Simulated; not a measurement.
Dispersion coefficients C6 (hartree bohr^6) between ground-configuration atoms and ions, from the Casimir-Polder integral (3/pi) of alpha_A(iw) alpha_B(iw). All-electron calculation, scalar-relativistic Kohn-Sham, LB94 model potential, spin-polarised, spherical densities, finite nucleus; open shells are filled with parallel spins first (spin-orbit coupling, left out, can overturn this in heavy ions); Fermi nuclear charge, rms radius of each element as measured or else 0.836 A^(1/3) + 0.57 fm. Program: a radial shooting solver on a logarithmic mesh with Libxc functionals. Response by self-consistent Sternheimer equations with the Hartree and adiabatic LDA kernel, the relativistic mass of each level held fixed and spin-orbit coupling left out. For heavy and open-shell atoms this level of theory can miss by tens of per cent.

| C6 | Eu | Bh | Xe2+ | O3+ | W |
|---|---|---|---|---|---|
| Eu | 1849 |  |  |  |  |
| Bh | 910.2 | 540.3 |  |  |  |
| Xe2+ | 318.5 | 211.8 | 89.16 |  |  |
| O3+ | 35.70 | 24.31 | 10.43 | 1.233 |  |
| W | 1026 | 575.0 | 217.1 | 24.68 | 623.6 |

Static polarisabilities (bohr^3): Eu ([Xe] 4f7 6s2) 131.7, Bh ([Rn] 5f14 6d5 7s2) 44.03, Xe2+ ([Kr] 4d10 5s2 5p4) 12.51, O3+ ([He] 2s2 2p1) 1.362, W ([Xe] 4f14 5d4 6s2) 54.81. The combination rule 2 Ca Cb / ((alpha_b/alpha_a) Ca + (alpha_a/alpha_b) Cb) gives 32.97 for Eu-O3+, against 35.70 from the integral.

Run times: 5 timed runs behind this needed 0.4 to 7.9 s of wall time each (median 3.2 s), on one thread (processor not recorded).
